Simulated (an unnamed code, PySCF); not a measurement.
Molecule: CF3O2S (charge 0, doublet). It need not be the lowest isomer of its formula. 
Coordinates optimised at B3LYP-D3(BJ)/def2-TZVP (unnamed code):
```
C
F 1 1.3235
F 1 1.3236 2 110.21
F 1 1.3236 2 110.21 3 121.85
S 1 1.9440 2 109.30 3 -119.07
O 5 1.4513 1 104.72 2 65.01
O 5 1.4513 6 122.47 1 118.59
```
Charge 0, spin multiplicity 2.

Dipole moments at this geometry, in debye (magnitudes).

| level | program | dipole (D) |
|---|---|---|
| HF/def2-TZVPD | PySCF | 2.01 |
| PBE/def2-TZVPD | unnamed code | 1.70 |
| revPBE/def2-TZVPD | unnamed code | 1.70 |
| r2SCAN/def2-TZVPD | unnamed code | 1.71 |
| B3LYP/def2-TZVPD | unnamed code | 1.75 |
| BHLYP/def2-TZVPD | unnamed code | 1.84 |
| TPSSh/def2-TZVPD | PySCF | 1.69 |
| r2SCANh/def2-TZVPD | unnamed code | 1.73 |
| r2SCAN0/def2-TZVPD | unnamed code | 1.77 |
| M06-2X/def2-TZVPD | PySCF | 1.81 |
| HSE06/def2-TZVPD | unnamed code | 1.75 |
| CAM-B3LYP/def2-TZVPD | unnamed code | 1.80 |
| LC-wPBE/def2-TZVPD | unnamed code | 1.82 |
